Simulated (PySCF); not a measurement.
Magnetic shielding above rings: a mixed set.

Probes without a nucleus sit at each ring's centroid and 1 Å off its mean plane on both sides; NICS is minus the shielding there, NICSzz its component along the normal. Level: GIAO PBE0/pcSseg-1 (PySCF, non-relativistic, gas phase) on the GFN2-xTB geometries, one conformer each. Atom numbers follow the mapped SMILES.

Question: Order these rings by mean NICS(1)zz, lowest (most negative) first (ppm).
A. ring C3–C4–C5–C6–O8 in `[CH2:1]=[CH:2][c:3]1[cH:4][cH:5][c:6]([OH:7])[o:8]1`
B. ring C2–C3–P4–C5–O6 in `[CH3:1][c:2]1[cH:3][p:4][cH:5][o:6]1`
C. ring N5–C6–C7–C8–C9 in `[CH2:1]=[N:2][CH2:3][SiH2:4][n:5]1[cH:6][cH:7][cH:8][cH:9]1`
D. ring C4–C5–C6–C10–S11 in `[CH3:1][S@:2](=[O:3])[c:4]1[cH:5][c:6]2[o:7][cH:8][cH:9][c:10]2[s:11]1`
E. ring C4–C5–C6–Si7 in `[CH3:1][N:2]([CH3:3])[C@@H:4]1[CH:5]=[CH:6][Si@H:7]1[C:8]#[N:9]`
F. ring C6–C7–C8 in `[O:1]=[C:2]([OH:3])[C:4]#[C:5][CH:6]1[CH2:7][CH2:8]1`

Answer: C (-29.6), B (-26.0), F (-23.2), D (-20.6), A (-19.4), E (2.6).

```csv
SMILES,ring,NICS(0),NICS(1),NICS(1)zz,HOMA,rms pucker (Å),ring atoms with four or more neighbours
C=NC[SiH2]n1cccc1,5-membered ring with N; formal bonds all aromatic,-12.9,-10.9,-29.6,0.82,0.00,0
Cc1cpco1,5-membered ring with O and P; formal bonds all aromatic,-11.5,-10.9,-26.0,0.49,0.00,0
O=C(O)C#CC1CC1,3-membered carbocycle; formal bonds all single,-44.2,-8.4,-23.2,–,0.00,3
C[S@](=O)c1cc2occc2s1,5-membered ring with S; formal bonds all aromatic,-11.6,-9.6,-20.6,0.80,0.01,0
C=Cc1ccc(O)o1,5-membered ring with O; formal bonds all aromatic,-10.4,-8.2,-19.4,0.38,0.00,0
CN(C)[C@@H]1C=C[Si@H]1C#N,"4-membered ring with Si; formal bonds 1 double, 3 single",1.1,-2.7,2.6,–,0.01,2
```

NICS(0) gives another order. The isotropic NICS(1) gives another order. Over the 4 rings with a HOMA value its correlation coefficient with NICS(1)zz is -0.45. HOMA uses Krygowski's 1993 parameters; it is left out where a ring has a four-coordinate atom, a triple bond, no multiple bond or a kind of bond without parameters. NICS(1) and NICS(1)zz are means over the two faces.

Time and hardware: 6 timed runs behind this (PBE0/pcSseg-1 NMR shielding; inputs of 11 to 19 atoms) needed 16 to 85 s of wall time each (median 42 s), on one thread of Arm Neoverse N1 or Arm Neoverse V2 (where recorded). Some hosts were shared with other jobs.
